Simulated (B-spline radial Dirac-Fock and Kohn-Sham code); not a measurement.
**X-ray form factors of lawrencium in several charge states**

Level of theory: Dirac-Fock orbitals of the configuration average with a finite nucleus; a radial finite-basis atomic code.

Configurations: Lr⁸⁵⁺ [Ne] 3s2 3p6; Lr⁸⁷⁺ [Ne] 3s2 3p4; Lr⁸⁹⁺ [Ne] 3s2 3p2; Lr⁹¹⁺ [Ne] 3s2. The first column is f₀ of Lr⁸⁵⁺, the others are differences from it.

```csv
s (Å⁻¹),Lr⁸⁵⁺,Δ Lr⁸⁷⁺,Δ Lr⁸⁹⁺,Δ Lr⁹¹⁺
0,18.000,-2.000,-4.000,-6.000
0.1,17.989,-1.997,-3.995,-5.992
0.2,17.955,-1.990,-3.979,-5.970
0.3,17.898,-1.977,-3.954,-5.932
0.4,17.819,-1.959,-3.918,-5.879
0.5,17.719,-1.936,-3.873,-5.812
0.7,17.455,-1.876,-3.755,-5.637
0.9,17.114,-1.799,-3.603,-5.412
1.1,16.703,-1.706,-3.420,-5.141
1.4,15.976,-1.545,-3.101,-4.668
```

Values without a named source are computed, but for edge energies of neutral atoms, which are taken from tables.
